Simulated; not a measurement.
input.yaml

```yaml
crystal:
  periodic: [false, false, false]
  atoms:
    - { symbol: Zr, position_ang: [0.0, 0.0, 0.0] }
    - { symbol: "N", position_ang: [0.0, 0.0, 2.56] }
    - { symbol: H, position_ang: [-0.877, -0.2713, 3.09] }
    - { symbol: H, position_ang: [0.877, 0.2713, 3.09] }
    - { symbol: Cl, position_ang: [2.3764, 0.0, -0.8392] }
    - { symbol: Cl, position_ang: [-1.1869, 2.0563, -0.8392] }
    - { symbol: Cl, position_ang: [-1.1869, -2.0563, -0.8392] }
    - { symbol: Si, position_ang: [1.5188, -2.3064, 0.9176] }
    - { symbol: H, position_ang: [0.7001, -3.509, 0.7954] }
    - { symbol: H, position_ang: [2.722, -2.4528, 0.1037] }
    - { symbol: H, position_ang: [1.8974, -2.1161, 2.3147] }
    - { symbol: H, position_ang: [0.7695, -1.1685, 2.2513] }
basis:
  gaussian: { orbitals: def2-SVP }
hamiltonian:
  xc: hf
relax:
  f_tol: 0.15
  max_steps: 25
  restrain:
    - { distance: [0, 7], at: 2.61, k: 30.0 }
    - { distance: [11, 1], at: 1.06, k: 30.0 }
    - { distance: [0, 1], at: 3.41, k: 30.0 }
    - { distance: [11, 7], at: 2.66, k: 30.0 }
```

Launched with:

```bash
$ dft run input.yaml --threads 4 --pin off --max-ram 5120MiB --backend cpu --events-out ev --progress --plain --runs-dir out
```

Hardware: 4 threads of Arm Neoverse V1, with other jobs on the host.

**Question.** Roughly how long does this run take, and how much memory?

**Answer.** 40 s, with a peak of 0.46 GiB, for 15 ionic steps.
